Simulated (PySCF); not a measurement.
Cartesian coordinates (Å):
```xyz
5

C      2.2234    -0.1722    -0.0268
N      1.0288    -0.1494     0.0110
C     -0.2465    -0.1669     0.2369
O     -1.2257    -0.1478    -0.6534
H     -1.7799     0.6362    -0.5408
```
Charge 0, spin multiplicity 3.

Q: What highest occupied spin orbital, dipole moment and total energy does PySCF 2.14.0 with PBE0-D3(BJ)/def2-TZVP give?

A: 
```yaml
highest_occupied_spin_orbital: -6.37 eV
dipole_moment: 3.99 D
total_energy: -5617.89 eV
```
